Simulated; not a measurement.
Computed with an electronic-structure code on PBE0-D4/def2-TZVP structures; ΔE is electronic, products minus reactants. CBS: MP2 limit from def2 TZ/QZ plus the TZ coupled-cluster correction, frozen cores. This one scheme is used for every species. DFT in def2-TZVPP. B3LYP here is the variant with VWN-RPA as its local correlation; programs differ in this. HSE06 is defined as in plane-wave codes. For Ge outer-core shells are correlated without core-valence functions, which leaves a few kJ/mol of doubt a bond. Scalar relativity is left out up to krypton. One conformer a species, not always the lowest.

Reaction (ligand exchange at the Si–O bond): `[SiH3][O][GeH3]` + `BN[SiH2]C` → `BN([SiH3])[SiH2]C` + `[OH][GeH3]`

`[SiH3][O][GeH3]`:

Z-matrix (Å, degrees):
```
Si
O 1 1.633
H 1 1.484 2 108.2
H 1 1.490 2 111.0 3 120.0
H 1 1.490 2 111.0 3 -120.0
Ge 2 1.776 1 134.7 3 179.5
H 6 1.532 2 105.5 1 -179.4
H 6 1.538 2 108.4 1 60.7
H 6 1.538 2 108.4 1 -59.6
```

`BN[SiH2]C`:

Z-matrix (Å, degrees):
```
Si
N 1 1.750
C 1 1.864 2 111.8
H 1 1.489 2 108.3 3 -120.2
H 1 1.483 2 106.7 3 121.6
B 2 1.397 1 126.8 3 -107.1
H 2 1.011 1 116.6 3 72.0
H 3 1.093 1 110.5 2 -178.9
H 3 1.092 1 110.8 2 61.1
H 3 1.093 1 111.1 2 -59.1
H 6 1.199 2 119.8 1 179.0
H 6 1.198 2 119.0 1 -0.9
```

`BN([SiH3])[SiH2]C`:

```xyz
15

B    -0.395    1.356    1.221
N     0.220    0.723    0.125
Si    1.900    0.986   -0.284
Si   -0.756   -0.377   -0.845
C    -1.145   -1.936    0.091
H    -1.556    1.140    1.447
H     0.229    2.101    1.924
H     2.012    1.664   -1.602
H     2.525    1.819    0.770
H     2.599   -0.323   -0.381
H    -2.001    0.315   -1.261
H     0.051   -0.689   -2.059
H    -0.228   -2.453    0.384
H    -1.715   -1.709    0.995
H    -1.739   -2.617   -0.524
```

`[OH][GeH3]`:

Cartesian coordinates in Å:
```
O 0.574 -0.176 1.234
Ge -0.189 0.227 -0.326
H 0.796 -1.106 1.307
H -0.458 1.732 -0.238
H -1.496 -0.571 -0.494
H 0.774 -0.107 -1.483
```

| level | ΔE (kcal/mol) | difference from CCSD(T)/CBS |
| --- | --- | --- |
| revPBE-D4 | 11.7 | -2.3 |
| PBE0-D4 | 13.3 | -0.7 |
| B3LYP-D4 | 14.7 | 0.7 |
| HSE06-D4 | 13.3 | -0.7 |
| ωB97M-V | 14.1 | 0.1 |
| B2PLYP | 15.8 | 1.8 |
| BLYP | 16.5 | 2.5 |
| r2SCAN | 14.7 | 0.7 |
| BHLYP | 17.2 | 3.2 |
| LC-ωPBE | 14.7 | 0.7 |
| MP2/def2-SVP | 14.4 | 0.4 |
| CCSD/def2-SVP | 15.0 | 1.0 |
| CCSD(T)/def2-SVP | 14.4 | 0.4 |
| MP2/def2-TZVPP | 13.9 | -0.1 |
| CCSD/def2-TZVPP | 14.9 | 0.9 |
| CCSD(T)/def2-TZVPP | 14.2 | 0.2 |
| CCSD(T)/CBS | 14.0 | 0 |

Largest T1 diagnostic among the species: 0.012.

Leaving LDA and LC-ωPBE aside and taking each functional with its dispersion term where it has one, the values spread over 4.0 kcal/mol, from revPBE-D4 to B2PLYP. LDA lies −1.2 kcal/mol from PBE without D4. In def2-TZVPP, CCSD(T) changes the Hartree–Fock value by −4.7 kcal/mol (the triples alone add −0.7 kcal/mol) and MP2 changes it by −5.0 kcal/mol. The D4 term adds −1.9 kcal/mol with B3LYP and −1.1 kcal/mol with PBE0; it sums over pairs of atoms, weighted by their polarisabilities, and B3LYP, whose exchange is more repulsive, gets the larger term.

CCSD(T)/CBS has its own doubt, a few kJ/mol and more with outer-core shells, so smaller differences from it don't rank the levels.

Wall-clock times of runs on species here (6 to 15 atoms): HSE06-D4/def2-TZVPP single point, 2.2 s on 2 threads; PBE0-D4/def2-TZVPP single point (4 runs), 0.4 to 5 s each on 2 to 4 threads, plus one NVIDIA H100 GPU for one of the runs; B3LYP-D4/def2-TZVPP single point (4 runs), 0.55 to 7.5 s each on 2 to 4 threads, plus one NVIDIA H100 GPU for one of the runs; CCSD(T)/def2-TZVPP single point (4 runs), 2.5 to 26 s each on 2 to 4 threads, plus one NVIDIA H100 GPU for 2 of the runs; wB97M-V/def2-TZVPP single point (4 runs), 1.3 to 15 s each on 2 to 4 threads, plus one NVIDIA H100 GPU for one of the runs; PBE0-D4/def2-TZVP vibrational analysis (4 runs), 11 s to 3.8 min each on 2 to 4 threads, plus one NVIDIA H100 GPU for one of the runs. They ran on AMD EPYC 7R13 or Intel Xeon 6975P-C (where recorded). Some hosts and some GPUs were shared, so the times are rough. The program was a development build.
